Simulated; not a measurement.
Sn+, configuration [Kr] 4d9 5s2 5p1 6s1 (not the ground configuration). Method: Dirac Kohn-Sham, BP86, spin-unpolarised, spherical densities, point nucleus; open shells fill j = l - 1/2 first; computed with a radial shooting solver on a logarithmic mesh with Libxc functionals.

Normalised radial functions P(r) = r R(r) (large component), r in bohr:

```
   r/bohr * 4d5/2 (the largest magnitude, 1.01, reaches the edge; | marks zero)
 0.001602                             *
 0.002171                             *
 0.002966                             *
  0.00402                             *
 0.005491                             *
 0.007502                             *
  0.01017                             *
  0.01389                             *
  0.01882                             *
  0.02572                             *
  0.03485                             |*
  0.04762                             | *
  0.06453                             |   *
  0.08816                             |      *
   0.1195                             |         *
   0.1632                             |             *
   0.2212                             |              *
   0.3022                             |        *
   0.4129                          *  |
   0.5596            *                |
   0.7645  *                          |
    1.036  *                          |
    1.415          *                  |
    1.918                   *         |
    2.621                          *  |
    3.552                            *|
    4.852                             *
    6.576                             *
    8.984                             *
    12.18                             *
    16.63                             *
```

4d5/2: eigenvalue -43.467 eV, 1 radial node at r = 0.389 bohr, <r> = 1.07 bohr, 90 % of the charge inside 1.65 bohr.

Run time: the calculation behind this took 0.18 s of wall time on one thread (processor not recorded).
